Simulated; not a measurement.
`FC[SiH2]Br`. Charge 0, multiplicity 1.

Z-matrix (Å, degrees):
```
C
Si 1 1.889
F 1 1.390 2 109.1
H 1 1.095 2 111.1 3 -119.8
H 1 1.095 2 111.1 3 119.8
Br 2 2.222 1 106.6 3 -180.0
H 2 1.480 1 111.0 3 61.9
H 2 1.480 1 111.0 3 -61.9
```

List the harmonic frequencies (cm⁻¹, unscaled) at PBE0-D4/def2-TZVP. (Estimate.)

Computed: 79, 112, 252, 448, 479, 631, 718, 822, 861, 947, 1064, 1239, 1314, 1460, 2250, 2263, 3051, 3107.

Is this a minimum?

Yes, all 18 modes are real.

Give the ideal-gas thermochemistry at 298.15 K and 1 bar (rigid rotor, harmonic oscillator; point group Cs, symmetry number 1).

Zero-point energy 126.2 kJ/mol; H(298) − E = 143.9 kJ/mol; entropy 333.4 J/(mol·K), of which translation 170.8, rotation 113.8, vibration 48.9; G(298) − E = 44.5 kJ/mol. Modes under 100 cm⁻¹ are hindered rotations or soft bends, so the harmonic entropy is rough.

Wall times of runs on this molecule (8 atoms): PBE0-D4/def2-TZVP relaxation, 19 s; PBE0-D4/def2-TZVP vibrational analysis, 93 s. They ran on 4 threads of Arm Neoverse V1. The hosts were shared, so the times are rough. The program was a development build.
